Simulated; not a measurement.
MnCl tetraethynylporphyrin (C28H12ClMnN4) was relaxed with PBE-D4 (def2-SVP) in these states: neutral quintet, neutral triplet. The geometries follow in no particular order.

Single mean-field runs in def2-SVP are fitted with def2-universal-jkfit.

A:

```xyz
46

C     2.997    3.782    3.759
C     2.407    3.021    2.998
C     1.724    2.135    2.114
C     1.490    0.811    2.547
C     1.917    0.309    3.829
C     1.515   -1.000    3.890
C     0.847   -1.285    2.646
N     0.847   -0.174    1.828
C     0.289   -2.544    2.333
C     0.378   -3.581    3.308
C     0.457   -4.471    4.149
C    -0.354   -2.832    1.110
C    -0.908   -4.123    0.788
C    -1.443   -4.018   -0.470
C    -1.210   -2.664   -0.905
N    -0.534   -1.951    0.063
C    -1.622   -2.168   -2.161
C    -2.318   -3.052   -3.038
C    -2.915   -3.812   -3.793
C    -1.384   -0.846   -2.597
C    -1.795   -0.349   -3.885
C    -1.394    0.960   -3.947
C    -0.742    1.251   -2.695
N    -0.732    0.137   -1.882
C    -0.190    2.511   -2.379
C    -0.294    3.554   -3.347
C    -0.382    4.451   -4.178
C     0.461    2.797   -1.159
C     1.035    4.081   -0.847
C     1.571    3.976    0.411
C     1.318    2.628    0.855
N     0.649    1.913   -0.117
H     3.513    4.452    4.431
H     2.458    0.900    4.575
H     1.652   -1.726    4.698
H     0.523   -5.254    4.891
H    -0.881   -4.991    1.455
H    -1.953   -4.780   -1.067
H    -3.443   -4.481   -4.457
H    -2.322   -0.944   -4.638
H    -1.519    1.682   -4.761
H    -0.462    5.243   -4.910
H     1.022    4.944   -1.520
H     2.096    4.733    1.001
Mn   -0.191    0.063    0.086
Cl   -2.175    0.712    0.985
```

B:

```
atom   x (Å)   y (Å)   z (Å)
  C1   0.741  -5.492   2.571
  C2   0.577  -4.389   2.061
  C3   0.384  -3.105   1.468
  C4   0.746  -1.964   2.214
  C5   1.290  -2.033   3.546
  C6   1.520  -0.741   3.939
  C7   1.112   0.099   2.842
  N8   0.626  -0.654   1.789
  C9   1.201   1.506   2.872
 C10   1.731   2.126   4.044
 C11   2.186   2.657   5.051
 C12   0.795   2.332   1.804
 C13   0.879   3.770   1.843
 C14   0.402   4.219   0.640
 C15   0.034   3.050  -0.117
 N16   0.265   1.893   0.605
 C17  -0.496   3.111  -1.422
 C18  -0.667   4.394  -2.023
 C19  -0.816   5.496  -2.539
 C20  -0.863   1.970  -2.165
 C21  -1.411   2.039  -3.496
 C22  -1.636   0.747  -3.892
 C23  -1.224  -0.094  -2.796
 N24  -0.761   0.661  -1.734
 C25  -1.303  -1.501  -2.831
 C26  -1.807  -2.122  -4.013
 C27  -2.243  -2.656  -5.027
 C28  -0.908  -2.326  -1.758
 C29  -0.999  -3.763  -1.794
 C30  -0.527  -4.213  -0.588
 C31  -0.154  -3.043   0.166
 N32  -0.401  -1.886  -0.549
 H33   0.888  -6.464   3.020
 H34   1.466  -2.963   4.097
 H35   1.927  -0.371   4.886
 H36   2.590   3.126   5.938
 H37   1.256   4.347   2.693
 H38   0.300   5.248   0.280
 H39  -0.944   6.468  -2.995
 H40  -1.594   2.969  -4.044
 H41  -2.046   0.377  -4.837
 H42  -2.624  -3.127  -5.922
 H43  -1.381  -4.340  -2.642
 H44  -0.434  -5.242  -0.225
Mn45   0.163  -0.008  -0.067
Cl46   2.161  -0.108  -0.892
```

Judge from the bond lengths which geometry belongs to which state (an estimate).

A is the neutral quintet (Mn45–Cl46 2.273 Å, N16–Mn45 2.043 Å, N32–Mn45 2.043 Å); B is the neutral triplet (Mn45–Cl46 2.164 Å, N16–Mn45 2.020 Å, N32–Mn45 2.020 Å).

At PBE-D4/def2-SVP the charge 0 triplet is spin-contaminated (final ⟨S²⟩ up to 2.21, 2.00 for a pure state). At PBE0-D4/def2-TZVP a quintet lies 0.84 eV below the neutral triplet.

Of two timed runs behind this (PBE-D4/def2-SVP relaxation; inputs of 46 atoms), the shorter needed 44 s of wall time and the longer 65 s, on one NVIDIA H100 GPU, with 4 threads of AMD EPYC 7R13. Launch command: `dft run in.yaml --threads 4 --pin off --events-out ev --progress --plain --max-ram 66560MiB --backend cuda --devices 0, --max-vram 37GiB`. The hosts and some GPUs were shared with other jobs. The program was a development build.
